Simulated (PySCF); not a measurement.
Lowest empty level (eV) of eight compounds of closed-shell metals: PBE beside HF, computed with PySCF for isolated molecules in the bases named; differences from unrounded values. The eight are the first of their class met in an unordered collection, after screening for sound electronic states; none was chosen by its value. Each molecule has one DFT geometry for both levels.

| molecule | basis | HF |
|---|---|---|
| BeH2, SMILES [BeH2] | def2-TZVPD | 1.09 |
| CH5AlO2, SMILES [CH3][Al]([OH])[OH] | def2-TZVP | 2.55 |
| Li(OH) (HLiO), SMILES [Li][OH] | def2-TZVPD | 0.07 |
| Al(Cl)(H)(iPr) (C3H8AlCl), SMILES C[CH](C)[AlH][Cl] | def2-TZVP | 1.51 |
| C2H7GaO, SMILES CC[O][GaH2] | def2-TZVP | 1.53 |
| Al(Me)(OH)2(OH2) (CH₇AlO₃), SMILES O.[CH3][Al]([OH])[OH] (of its parts, which are bonded in the computed structure), neutral, multiplicity 1 | def2-TZVP | 2.93 |
| Al(PH2)3 (AlH6P3), SMILES [PH2][Al]([PH2])[PH2] | def2-TZVP | 1.32 |
| Ga(H)2(Me)(OH2) (CH₇GaO), SMILES O.[GaH2][CH3] (of its parts, which are bonded in the computed structure), neutral, multiplicity 1 | def2-TZVPD | 1.07 |

Task: Estimate the PBE values and say how PBE differs from HF over the set. (The exact figures need the calculation; the answer reports its results.)

Result: 
| molecule | PBE | difference |
|---|---|---|
| BeH2, SMILES [BeH2] | -1.64 | -2.72 |
| CH5AlO2, SMILES [CH3][Al]([OH])[OH] | -0.91 | -3.46 |
| Li(OH) (HLiO), SMILES [Li][OH] | -1.40 | -1.48 |
| Al(Cl)(H)(iPr) (C3H8AlCl), SMILES C[CH](C)[AlH][Cl] | -1.99 | -3.49 |
| C2H7GaO, SMILES CC[O][GaH2] | -1.91 | -3.44 |
| Al(Me)(OH)2(OH2) (CH₇AlO₃), SMILES O.[CH3][Al]([OH])[OH] (of its parts, which are bonded in the computed structure), neutral, multiplicity 1 | -0.59 | -3.53 |
| Al(PH2)3 (AlH6P3), SMILES [PH2][Al]([PH2])[PH2] | -2.20 | -3.53 |
| Ga(H)2(Me)(OH2) (CH₇GaO), SMILES O.[GaH2][CH3] (of its parts, which are bonded in the computed structure), neutral, multiplicity 1 | -1.62 | -2.69 |
PBE lies below HF in 8 and above it in 0 of the eight; the mean signed difference is -3.04 and the largest -3.53 eV.
